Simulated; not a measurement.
Values are calculated unless marked as measured or tabulated.
Np IX, 85 electrons, occupied as [Hg] 5f1 6p4. Level of theory: non-relativistic Kohn-Sham, LDA (Slater exchange, Perdew-Wang correlation), spin-unpolarised, spherical densities, point nucleus; relativity is left out, which matters for an element this heavy (a radial shooting solver on a logarithmic mesh with Libxc functionals).

Normalised radial functions P(r) = r R(r), r in bohr:

r             4f       5d
0.002645  0.0000   0.0002
0.003528  0.0000   0.0005
0.004705  0.0000   0.0011
0.006326  0.0001   0.0025
0.008437  0.0002   0.0056
0.01125   0.0005   0.0121
0.01501   0.0015   0.0256
0.02002   0.0042   0.0522
0.02691   0.0119   0.1027
0.0359    0.0312   0.1852
0.04788   0.0770   0.3038
0.06386   0.1771   0.4361
0.08517   0.3716   0.5114
0.1145    0.7082   0.4070
0.1527    1.1533   0.0461
0.2037    1.5900  -0.4561
0.2717    1.8000  -0.7281
0.3624    1.6216  -0.4072
0.4833    1.1218   0.4150
0.6498    0.5524   1.1536
0.8667    0.1867   1.2342
1.156     0.0388   0.7918
1.542     0.0044   0.3136
2.056     0.0002   0.0712
2.765     0.0000   0.0074
3.687     0.0000   0.0003
4.918     0.0000   0.0000

4f: eigenvalue -547.34 eV, 0 radial nodes, <r> = 0.341 bohr, 90 % of the charge inside 0.526 bohr. 5d: eigenvalue -218.71 eV, 2 radial nodes at r = 0.157, 0.423 bohr, <r> = 0.841 bohr, 90 % of the charge inside 1.21 bohr.

Cost: the run behind this took 0.11 s of wall time on one thread (processor not recorded).
